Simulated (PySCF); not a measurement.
## AtSe: from constants to spectrum

UHF-CCSD(T) constants of AtSe, ²Π (doublet), unpaired electrons π ↑ (At def2-SVP with ECP60, Se def2-SVP; scalar-relativistic core potentials (PySCF 2.14); masses 209.9871 and 79.9165 u):

- ωe: 219.8 cm⁻¹
- ωexe: 0.476 cm⁻¹
- Be: 0.042471 cm⁻¹
- αe: 0.000122 cm⁻¹
- D (centrifugal): 6.34e-09 cm⁻¹
- De to At + Se: 1.52 eV

(1) Give the vibrational terms G(v) and spacings up to v = 6.

Correlated steps freeze 13 core orbitals. Correlated levels converge slowly with the basis: in double zeta they bind strong bonds too weakly, by up to about 1 eV, and carry superposition errors of some tenths. These are scalar-relativistic numbers at best; spin–orbit coupling would shift them, the dissociation energy most. The state is the lowest determinant that a PBE0 search found; another state may lie lower at other levels.

Results:

(1) G(v) = ωe(v+½) − ωexe(v+½)².

| v | G(v) (cm⁻¹) | G(v) − G(v−1) | Bv (cm⁻¹) |
| --- | --- | --- | --- |
| 0 | 109.8 |  | 0.04241 |
| 1 | 328.6 | 218.8 | 0.04229 |
| 2 | 546.5 | 217.9 | 0.04217 |
| 3 | 763.5 | 216.9 | 0.04204 |
| 4 | 979.5 | 216.0 | 0.04192 |
| 5 | 1194.5 | 215.0 | 0.04180 |
| 6 | 1408.6 | 214.1 | 0.04168 |
